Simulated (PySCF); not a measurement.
PySCF was given this input:
```python
from pyscf import gto, scf, mcscf
import numpy

mol = gto.M(
    atom='''
C     2.382361   -0.220363   -0.312634
Se    0.829399    0.554303    0.567792
Se   -0.817074   -0.551144   -0.562508
C    -2.369785    0.220893    0.320659
H     3.263732    0.237509    0.132403
H     2.355487   -0.001320   -1.377793
H     2.416756   -1.725285   -0.081584
H    -3.251582   -0.224799   -0.135761
H    -2.386487    1.298297    0.171516
H    -2.350112   -0.014217    1.382588
''',
    basis='sto-3g',
    charge=1,
    spin=1,
    verbose=4,
)

mf = scf.ROHF(mol)
mf.kernel()
mc = mcscf.CASSCF(mf, 7, 7)
mc.fix_spin_(ss=0.75)
mc.kernel()
occ = numpy.linalg.eigvalsh(mc.fcisolver.make_rdm1(mc.ci, mc.ncas, mc.nelecas))[::-1]
ss = mc.fcisolver.spin_square(mc.ci, mc.ncas, mc.nelecas)[0]
print('natural occupations', occ.round(4), ' <S^2>', round(ss, 4))
```

Estimate the total energy that CASSCF(7,7)/STO-3G in PySCF returns for this input.

-4825.2270 Eh

Estimate the nuclear repulsion energy that CASSCF(7,7)/STO-3G returns for this input.

544.6379 Eh

Estimate the number of basis functions that CASSCF(7,7)/STO-3G returns for this input.

52

What natural occupations of the active orbitals does CASSCF(7,7)/STO-3G give?

1.97, 1.95, 1.92, 1.03, 0.08, 0.06, 0.00

These values belong to the state on which the SCF converged, which isn't shown to be the lowest.
